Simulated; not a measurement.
Input file:

```yaml
crystal:
  periodic: [false, false, false]
  atoms:
    - { symbol: B, position_ang: [-0.661261, -0.630031, -1.039253] }
    - { symbol: Si, position_ang: [1.234011, -0.660657, -0.317996] }
    - { symbol: F, position_ang: [-1.484152, -1.650389, -0.861196] }
    - { symbol: F, position_ang: [-1.105472, 0.363561, -1.796775] }
    - { symbol: H, position_ang: [-0.291164, 1.366812, 2.128082] }
    - { symbol: S, position_ang: [-1.445896, 1.052422, 1.513903] }
    - { symbol: H, position_ang: [1.778192, 0.722087, -0.190143] }
    - { symbol: H, position_ang: [2.136112, -1.424244, -1.231444] }
    - { symbol: H, position_ang: [1.277967, -1.315057, 1.020715] }
    - { symbol: H, position_ang: [-1.43824, 2.175497, 0.774002] }
basis:
  gaussian: { orbitals: "6-31G*" }
hamiltonian:
  xc: pbe0
  dispersion: d4
neb:
  order_check: false
  images: 9
  f_tol: 0.05
  max_iterations: 60
  final_atoms:
    - { symbol: B, position_ang: [-1.78746638, 0.08346978, -0.57708222] }
    - { symbol: Si, position_ang: [1.86797399, -0.56164975, 0.32524522] }
    - { symbol: F, position_ang: [-2.13132934, -1.18325553, -0.69661428] }
    - { symbol: F, position_ang: [-0.81993898, 0.55514455, -1.34764068] }
    - { symbol: H, position_ang: [0.63281777, -0.40883076, 1.14243247] }
    - { symbol: S, position_ang: [-2.65019129, 1.12076122, 0.62199616] }
    - { symbol: H, position_ang: [2.27943725, 0.76456315, -0.20566295] }
    - { symbol: H, position_ang: [1.60589713, -1.49445977, -0.80183171] }
    - { symbol: H, position_ang: [2.95165469, -1.11109888, 1.18465788] }
    - { symbol: H, position_ang: [-1.94875784, 2.23535698, 0.35439511] }
  initial_path:
    images:
      - { positions_ang: [[-0.661261, -0.630031, -1.039253], [1.234011, -0.660657, -0.317996], [-1.484152, -1.650389, -0.861196], [-1.105472, 0.363561, -1.796775], [-0.291164, 1.366812, 2.128082], [-1.445896, 1.052422, 1.513903], [1.778192, 0.722087, -0.190143], [2.136112, -1.424244, -1.231444], [1.277967, -1.315057, 1.020715], [-1.43824, 2.175497, 0.774002]] }
      - { positions_ang: [[-0.70092492, -0.53197779, -0.92070145], [1.25813138, -0.62774111, -0.25932792], [-1.46640176, -1.58965164, -0.81405256], [-1.05960486, 0.42947099, -1.73645954], [-0.28806277, 1.12920201, 1.82491286], [-1.51838735, 1.01257178, 1.46737426], [1.83526592, 0.72104144, -0.2344664], [2.00894717, -1.44904609, -1.18950842], [1.37560756, -1.24668159, 1.07467509], [-1.44447336, 2.15281301, 0.78744906]] }
      - { positions_ang: [[-0.74058885, -0.43392458, -0.80214989], [1.28225176, -0.59482523, -0.20065983], [-1.44865152, -1.52891428, -0.76690912], [-1.01373773, 0.49538098, -1.67614408], [-0.28496155, 0.89159202, 1.52174371], [-1.5908787, 0.97272155, 1.42084553], [1.89233983, 0.71999588, -0.27878979], [1.88178235, -1.47384818, -1.14757283], [1.47324812, -1.17830618, 1.12863518], [-1.45070672, 2.13012902, 0.80089613]] }
      - { positions_ang: [[-0.78025277, -0.33587137, -0.68359834], [1.30637214, -0.56190934, -0.14199175], [-1.43090128, -1.46817692, -0.71976568], [-0.96787059, 0.56129096, -1.61582861], [-0.28186032, 0.65398203, 1.21857457], [-1.66337005, 0.93287133, 1.37431679], [1.94941375, 0.71895032, -0.32311319], [1.75461752, -1.49865027, -1.10563725], [1.57088868, -1.10993078, 1.18259527], [-1.45694008, 2.10744503, 0.81434319]] }
      - { positions_ang: [[-0.81991669, -0.23781815, -0.56504679], [1.33049252, -0.52899345, -0.08332367], [-1.41315104, -1.40743956, -0.67262225], [-0.92200346, 0.62720095, -1.55551315], [-0.27875909, 0.41637204, 0.91540543], [-1.7358614, 0.8930211, 1.32778806], [2.00648766, 0.71790476, -0.36743658], [1.62745269, -1.52345236, -1.06370167], [1.66852924, -1.04155537, 1.23655535], [-1.46317344, 2.08476104, 0.82779026]] }
      - { positions_ang: [[-0.85958062, -0.13976494, -0.44649523], [1.3546129, -0.49607757, -0.02465558], [-1.3954008, -1.3467022, -0.62547881], [-0.87613632, 0.69311094, -1.49519769], [-0.27565786, 0.17876205, 0.61223628], [-1.80835275, 0.85317088, 1.28125932], [2.06356158, 0.71685921, -0.41175998], [1.50028787, -1.54825445, -1.02176609], [1.7661698, -0.97317996, 1.29051544], [-1.4694068, 2.06207705, 0.84123732]] }
      - { positions_ang: [[-1.04515777, -0.095118, -0.47261263], [1.45728512, -0.509192, 0.04532458], [-1.54258651, -1.31401287, -0.6397059], [-0.86489685, 0.66551766, -1.46568629], [-0.09396274, 0.06124349, 0.71827552], [-1.97672046, 0.90668894, 1.14940669], [2.10673671, 0.72639999, -0.37054057], [1.52140972, -1.53749552, -0.97777921], [2.00326678, -1.00076375, 1.26934393], [-1.56527701, 2.09673304, 0.74386888]] }
      - { positions_ang: [[-1.23073492, -0.05047106, -0.49873003], [1.55995733, -0.52230644, 0.11530474], [-1.68977222, -1.28132353, -0.653933], [-0.85365738, 0.63792438, -1.43617489], [0.08773239, -0.05627507, 0.82431476], [-2.14508816, 0.96020701, 1.01755406], [2.14991185, 0.73594078, -0.32932117], [1.54253157, -1.52673658, -0.93379234], [2.24036376, -1.02834753, 1.24817242], [-1.66114721, 2.13138902, 0.64650044]] }
      - { positions_ang: [[-1.41631207, -0.00582411, -0.52484742], [1.66262955, -0.53542087, 0.1852849], [-1.83695793, -1.2486342, -0.66816009], [-0.84241791, 0.6103311, -1.40666349], [0.26942751, -0.17379364, 0.930354], [-2.31345587, 1.01372508, 0.88570143], [2.19308698, 0.74548157, -0.28810176], [1.56365342, -1.51597764, -0.88980546], [2.47746073, -1.05593131, 1.22700091], [-1.75701742, 2.16604501, 0.549132]] }
      - { positions_ang: [[-1.60188922, 0.03882283, -0.55096482], [1.76530177, -0.54853531, 0.25526506], [-1.98414364, -1.21594486, -0.68238719], [-0.83117844, 0.58273783, -1.37715209], [0.45112264, -0.2913122, 1.03639323], [-2.48182358, 1.06724315, 0.7538488], [2.23626212, 0.75502236, -0.24688236], [1.58477528, -1.5052187, -0.84581859], [2.71455771, -1.08351509, 1.20582939], [-1.85288763, 2.200701, 0.45176355]] }
      - { positions_ang: [[-1.78746638, 0.08346978, -0.57708222], [1.86797399, -0.56164975, 0.32524522], [-2.13132934, -1.18325553, -0.69661428], [-0.81993898, 0.55514455, -1.34764068], [0.63281777, -0.40883076, 1.14243247], [-2.65019129, 1.12076122, 0.62199616], [2.27943725, 0.76456315, -0.20566295], [1.60589713, -1.49445977, -0.80183171], [2.95165469, -1.11109888, 1.18465788], [-1.94875784, 2.23535698, 0.35439511]] }
```

Run as:

```bash
$ dft run input.yaml --threads 2 --pin off --max-ram 3072MiB --backend cpu --events-out ev --progress --plain --runs-dir out
```

Hardware: 2 threads of Intel(R) Xeon(R) Platinum 8488C (Sapphire Rapids) (shared host).

Problem. Roughly how long does this run take, and how much memory?

Solution. 4 min, with a peak of 0.22 GiB, for 14 band iterations.
